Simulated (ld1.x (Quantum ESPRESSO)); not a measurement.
## Which change was made? (Po, TM)

ld1.x (Quantum ESPRESSO) 7.5 input, shortened:

```
&input
   title='Po', zed=84., rel=1, dft='PBE', iswitch=3,
   config='[Xe] 4f14 5d10 6s2 6p4'
 /
 &inputp
   pseudotype=2, tm=.true., lloc=-1, rcloc=1.45,
   nlcc=.false.
 /
2
6S  1  0   2.00   0.00  1.60  1.60  0.0
6P  2  1   4.00   0.00  1.80  1.80  0.0
 &test
   configts(1)='6s2 6p4'
 /
```

Cutoffs, loose and tight: the cutoffs (Ry, on a coarse ladder) from which the occupation-weighted sum of valence levels, in a spherical-Bessel basis at the reference potential, stays within 10 and 1 mRy of its value at 400 Ry. They do not see the model core or the augmentation charge, which bear on the density cutoff. Test errors are all-electron minus pseudo excitation energies from the reference, over the configurations 6s2 6p3; 6s2 6p2; 6s2 6p1; 6s0 6p6; 6s2 6p3.5; 6s1 6p4; 6s1 6p5; variants that change the core or the reference have their own tests.

The base gives: outcome: generated; cutoff, loose: 50 Ry; cutoff, tight: 100 Ry; bound ghosts: s, p, d; largest test error (meV): -67.

(1) After one change the result is: outcome: generated; cutoff, loose: over 300 Ry; cutoff, tight: over 300 Ry; bound ghosts: s, p, d; largest test error (meV): +226. Which change was it?
A. wave 6s (bound): rc 1.60 bohr becomes 6s (bound): rc 2.42 bohr
B. wave 6s (bound): rc 1.60 bohr becomes 6s (bound): rc 1.14 bohr
C. wave 6s (bound): rc 1.60 bohr becomes 6s (bound): rc 2.04 bohr

Answers

(1) B. The others give: wave 6s (bound): rc 1.60 bohr becomes 6s (bound): rc 2.42 bohr → outcome: generated; cutoff, loose: 35 Ry; cutoff, tight: 70 Ry; bound ghosts: s, p, d; largest test error (meV): -63 | wave 6s (bound): rc 1.60 bohr becomes 6s (bound): rc 2.04 bohr → outcome: generated; cutoff, loose: 35 Ry; cutoff, tight: 70 Ry; bound ghosts: s, p, d; largest test error (meV): +80.

Time and hardware: 4 timed runs behind this took 1.9 to 2.2 s of wall time each, on one thread (processor not recorded).
